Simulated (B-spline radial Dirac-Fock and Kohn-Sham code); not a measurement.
**Magnetic form factor of the 5f shell of Lr⁹⁺**

System: the Lr⁹⁺ ion in the configuration 1s2 2s2 2p6 3s2 3p6 3d10 4s2 4p6 4d10 4f14 5s2 5p6 5d10 5f8 6s2 6p6.

Calculated with a radial atomic solver, using Dirac-Fock densities. ⟨j_K⟩ is the integral of the 5f radial density with the spherical Bessel function j_K(4πsr), s = sin θ/λ.

Hund's rules give S = 3, L = 3, J = 6 for 5f8, so g = 1.500, and the dipole approximation is F = ⟨j0⟩ + C₂⟨j2⟩ with C₂ = (2 − g)/g = 0.333.

```
s (Å⁻¹)     ⟨j0⟩     ⟨j2⟩    ⟨j4⟩    ⟨j6⟩  F (dipole)
      0   1.0000   0.0000  0.0000  0.0000      1.0000
   0.05   0.9849   0.0060  0.0000  0.0000      0.9869
    0.1   0.9409   0.0233  0.0002  0.0000      0.9487
   0.15   0.8717   0.0499  0.0011  0.0000      0.8883
    0.2   0.7830   0.0825  0.0031  0.0001      0.8105
   0.25   0.6814   0.1176  0.0070  0.0003      0.7206
    0.3   0.5739   0.1516  0.0130  0.0007      0.6244
   0.35   0.4668   0.1816  0.0214  0.0016      0.5274
    0.4   0.3656   0.2052  0.0319  0.0031      0.4340
   0.45   0.2741   0.2212  0.0441  0.0053      0.3478
    0.5   0.1948   0.2291  0.0572  0.0085      0.2712
    0.6   0.0766   0.2225  0.0832  0.0175      0.1508
    0.7   0.0085   0.1936  0.1043  0.0294      0.0731
    0.8  -0.0208   0.1531  0.1170  0.0426      0.0302
    0.9  -0.0250   0.1106  0.1203  0.0552      0.0118
      1  -0.0157   0.0724  0.1153  0.0655      0.0084
    1.1  -0.0013   0.0418  0.1042  0.0725      0.0127
    1.2   0.0130   0.0196  0.0894  0.0758      0.0196
    1.4   0.0321  -0.0026  0.0569  0.0725      0.0313
    1.6   0.0366  -0.0051  0.0295  0.0602      0.0349
```

Radial moments of the shell: ⟨r²⟩ = 0.8260, ⟨r⁴⟩ = 1.103, ⟨r⁶⟩ = 2.220 in powers of bohr.
